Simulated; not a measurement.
Es3+, 96 electrons, occupied as [Rn] 5f10. Method: Dirac Kohn-Sham, BLYP, spin-unpolarised, spherical densities, point nucleus; open shells are shared between the two j in proportion to 2j + 1; computed with a radial shooting solver on a logarithmic mesh with Libxc functionals.

X-ray form factor f0, the Fourier transform of the density (f0(0) = 96):

| sin(theta)/lambda (1/angstrom) | f0 (electrons) |
|---|---|
| 0.05 | 95.113 |
| 0.1 | 92.601 |
| 0.15 | 88.858 |
| 0.2 | 84.383 |
| 0.25 | 79.641 |
| 0.3 | 74.980 |
| 0.4 | 66.603 |
| 0.5 | 59.727 |
| 0.6 | 54.097 |
| 0.8 | 45.355 |
| 1 | 38.822 |
| 1.25 | 32.561 |
| 1.5 | 27.537 |
| 2 | 20.041 |

The calculation behind this took 0.24 s of wall time on one thread (processor not recorded).
